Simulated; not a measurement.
`C#C[SiH](F)OC` + `CC[SiH2]F` → `CO[SiH](F)CC[SiH2]F` + acetylene  (formal exchange of groups at the Si–C bond)

Isolated molecules relaxed with PBE0-D4/def2-TZVP; ΔE leaves out vibrations. CCSD(T)/CBS is the MP2 limit (def2-TZVPP, def2-QZVPP) plus CCSD(T) − MP2 in def2-TZVPP, frozen cores. This one scheme is used for every species. DFT in def2-TZVPP. One conformer a species, not always the lowest.

| level | ΔE (kcal/mol) | difference from CCSD(T)/CBS |
| --- | --- | --- |
| ωB97X-V | 10.0 | -0.8 |
| BLYP | 13.5 | 2.7 |
| r2SCAN | 11.8 | 1.0 |
| r2SCAN0 | 11.6 | 0.8 |
| CAM-B3LYP | 11.9 | 1.1 |
| LC-ωPBE | 10.5 | -0.3 |
| RPA@PBE/def2-TZVPP | 11.0 | 0.2 |
| SCS-MP2/def2-TZVPP | 12.2 | 1.4 |
| CCSD/def2-TZVPP | 11.2 | 0.4 |
| HF/def2-QZVPP | 14.2 | 3.4 |
| CCSD(T)/CBS | 10.8 | 0 |

Largest T1 diagnostic among the species: 0.013.

At CCSD(T), def2-SVP lies −1.0 kcal/mol from the extrapolated value and def2-TZVPP +0.2 kcal/mol. In def2-TZVPP, CCSD(T) changes the Hartree–Fock value by −3.1 kcal/mol (the triples alone add −0.2 kcal/mol) and MP2 changes it by −2.4 kcal/mol. From BLYP to BHLYP (50 % exact exchange), in def2-TZVPP and without D4, ΔE moves by −0.7 kcal/mol.

CCSD(T)/CBS has its own doubt, a few kJ/mol and more with outer-core shells, so smaller differences from it don't rank the levels.

Wall-clock times of runs on species here: PBE0-D4/def2-TZVP vibrational analysis (3 runs), 6 s to 3.2 min each. They ran on 2 to 4 threads of AMD EPYC 7R13 or Arm Neoverse V1 (where recorded), plus one NVIDIA H100 GPU for one of the runs. Some shared hosts and GPUs; development build.
